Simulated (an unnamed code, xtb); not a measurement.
**C4H5N3Si: 11 structures ranked**

11 gas-phase structures of C4H5N3Si, from a drawn sample of its isomers (lower ones may exist). Each was relaxed with GFN2-xTB:

A. `N#Cc1c[nH]nc1[SiH3]`, a singlet
B. `N#Cc1ccn([SiH3])n1`, a singlet
C. `N#Cn1nccc1[SiH3]`, a singlet
D. `N#Cc1cc([SiH3])[nH]n1`, a singlet
E. `N#Cc1cnn([SiH3])c1`, a singlet
F. `N#Cc1n[nH]cc1[SiH3]`, a singlet
G. `N#Cc1cc([SiH3])n[nH]1`, a singlet
H. `N#Cn1ccc([SiH3])n1`, a singlet
I. `N#Cc1ccnn1[SiH3]`, a singlet
J. `N#Cc1[nH]ncc1[SiH3]`, a singlet
K. `N#Cc1cn[nH]c1[SiH3]`, a singlet

Problem. Make a reasoned guess at their ranking by r2SCAN-D4/def2-SVP//GFN2-xTB single-point energy.

Solution. Calculated order at r2SCAN-D4/def2-SVP//GFN2-xTB: E (0.0), B (8.1), I (9.8), K (24.6), F (31.7), A (32.7), J (33.2), D (35.3), G (41.3), C (103.1), H (112.4) kJ/mol. Less than 1 kcal/mol parts B and I; F and A; A and J; J and D, so the order within those pairs means little.

Energies above the lowest of each column, in kJ/mol; the last columns are at r2SCAN-D4/def2-SVP geometries and were run for some of them only (a dash: not run or not comparable):

```tsv
structure	GFN2-xTB	HF/STO-3G	r2SCAN-D4/def2-SVP//GFN2-xTB	r2SCAN-D4/def2-SVP	CCSD(T)/def2-SVP + ΔMP2/def2-TZVPP
E	0.0	0.0	0.0	0.0	0.0
B	7.4	6.8	8.1	7.8	6.7
I	2.1	12.5	9.8	9.3	11.7
K	80.9	59.2	24.6	27.4	40.5
F	93.2	72.1	31.7	33.6	44.7
A	90.3	65.4	32.7	35.0	47.3
J	90.8	77.3	33.2	–	–
D	92.0	69.3	35.3	–	–
G	98.2	79.4	41.3	–	–
C	77.7	122.2	103.1	–	–
H	88.5	125.8	112.4	–	–
```

Every level run on E puts it lowest or level with the lowest. Frequencies (GFN2-xTB) were run for A, B, E, F, I, K alone. ΔMP2 is the change of the MP2 energy from the smaller to the larger basis.

Over these structures GFN2-xTB departs from r2SCAN-D4/def2-SVP//GFN2-xTB by 34.4 kJ/mol on average once a common shift is removed. The r2SCAN-D4/def2-SVP//GFN2-xTB energy: about 1.7 s on a shared host (unnamed code, xtb 6.7.1).

Hardware for the timed runs behind this: 2 threads of Intel Xeon 6975P-C (Granite Rapids). The machines were shared with other jobs. The unnamed code was a development build.
